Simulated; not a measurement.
Values are calculated unless marked as measured or tabulated.
Species: the manganese ion Mn12+. Configuration: [Ne] 3s2 3p1. Level of theory: scalar-relativistic Kohn-Sham, PW91, spin-unpolarised, spherical densities, finite nucleus; Fermi nuclear charge, rms radius 3.7057 fm (a radial shooting solver on a logarithmic mesh with Libxc functionals).

Local quantities along the radius. ELF = 1/(1 + alpha^2) is the electron localisation function; alpha = (tau - tau_W)/tau_unif compares the Pauli kinetic energy density with that of the uniform gas. tau is taken from the large components.

```
   r/bohr * ELF (the largest magnitude, 1, reaches the edge; | marks zero)
 0.002254 |                                                      *
 0.002521 |                                                      *
  0.00282 |                                                      *
 0.003154 |                                                      *
 0.003528 |                                                      *
 0.003946 |                                                      *
 0.004413 |                                                      *
 0.004936 |                                                      *
 0.005521 |                                                      *
 0.006176 |                                                      *
 0.006963 |                                                      *
 0.007788 |                                                      *
 0.008711 |                                                      *
 0.009744 |                                                      *
   0.0109 |                                                      *
  0.01219 |                                                      *
  0.01363 |                                                      *
  0.01525 |                                                      *
  0.01706 |                                                      *
  0.01908 |                                                      *
  0.02134 |                                                      *
  0.02387 |                                                      *
   0.0267 |                                                      *
  0.02986 |                                                      *
   0.0334 |                                                     *
  0.03736 |                                                     *
  0.04179 |                                                    *
  0.04674 |                                                  *
  0.05228 |                                               *
  0.05848 |                                         *
  0.06541 |                                 *
  0.07375 |                       *
  0.08249 |                 *
  0.09226 |              *
   0.1032 |              *
   0.1154 |                 *
   0.1291 |                      *
   0.1444 |                              *
   0.1615 |                                     *
   0.1807 |                                          *
   0.2021 |                                             *
    0.226 |                                              *
   0.2528 |                                              *
   0.2828 |                                            *
   0.3163 |                                       *
   0.3538 |                            *
   0.3957 |              *
   0.4426 |      *
    0.495 |     *
   0.5537 |         *
   0.6193 |                      *
   0.6927 |                                      *
    0.781 |                                              *
   0.8736 |                                                *
   0.9771 |                                               *
    1.093 |                                           *
    1.222 |                                   *
    1.367 |                     *
    1.529 |       *
    1.711 | *
    1.913 *
     2.14 *
    2.394 *
```

On this mesh the ELF has minima near r = 0.10, 0.50 bohr, which separate the shells, and maxima near 0.23 (0.86), 0.87 (0.89).

Cost: the calculation behind this needed 0.07 s of wall time on one thread (processor not recorded).
